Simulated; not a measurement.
All-electron atom: Np2+ in [Xe] 4f14 5d10 5f5 6s1 6p6 6d1 (not the ground configuration). Method: non-relativistic Kohn-Sham, PBEsol, spin-polarised, spherical densities, point nucleus; open shells are filled with parallel spins first (spin-orbit coupling, left out, can overturn this in heavy ions); relativity is left out, which matters for an element this heavy; computed with a radial shooting solver on a logarithmic mesh with Libxc functionals.

Local quantities along the radius. ELF = 1/(1 + alpha^2) is the electron localisation function; alpha = (tau - tau_W)/tau_unif compares the Pauli kinetic energy density with that of the uniform gas (summed over spins); 4 pi r^2 rho is in e/bohr.

r (bohr)     ELF    alpha  4 pi r^2 rho
0.0007305  0.999  0.02422         3.398
0.000998   0.999  0.02589         6.034
0.001353   0.999  0.02830         10.38
0.001833   0.999  0.03192         17.43
0.002504   0.999  0.03778         28.72
0.003394   0.998  0.04727         44.73
0.0046     0.996  0.06407         65.76
0.006284   0.991  0.09776         90.13
0.008516   0.972   0.1693         110.7
0.01154    0.896   0.3410         120.5
0.01564    0.641   0.7491         117.1
0.02137    0.356    1.344         112.2
0.02896    0.406    1.209         127.0
0.03925    0.651   0.7321         159.9
0.05362    0.678   0.6896         172.3
0.07267    0.436    1.136         152.4
0.09849    0.461    1.081         155.2
0.1346     0.674   0.6960         166.7
0.1824     0.426    1.160         124.7
0.2471     0.447    1.112         115.7
0.3376     0.725   0.6153         117.9
0.4576     0.396    1.234         60.11
0.6202     0.422    1.170         39.55
0.8472     0.692   0.6679         33.47
1.148      0.366    1.315         16.27
1.556      0.448    1.109         9.374
2.126      0.599   0.8179         5.049
2.881      0.290    1.565         1.473
3.905      0.038    5.052        0.2287
5.335      0.003    18.56       0.02017
7.23       0.000    109.2     0.0008667

On this mesh the ELF has minima near r = 0.025, 0.085, 0.21, 0.53, 1.3 bohr, which separate the shells, and maxima near 0.046 (0.71), 0.13 (0.67), 0.34 (0.73), 0.85 (0.69), 2.1 (0.60).

Self-consistent cycle (total energy in hartree, residual of the potential): 1: -26322.78295, 8e+00; 2: -26327.84741, 4e+00; 3: -26328.92615, 9e-01; 4: -26328.92910, 3e-01; 5: -26328.94308, 8e-03; 6: -26328.94308, 1e-02; 7: -26328.94310, 3e-03; 8: -26328.94310, 3e-04; 9: -26328.94310, 5e-05; 10: -26328.94310, 2e-05; 11: -26328.94310, 3e-06; 12: -26328.94310, 1e-07; 13: -26328.94310, 2e-08.

Time and hardware: the run behind this took 0.43 s (wall time) on one thread (processor not recorded).
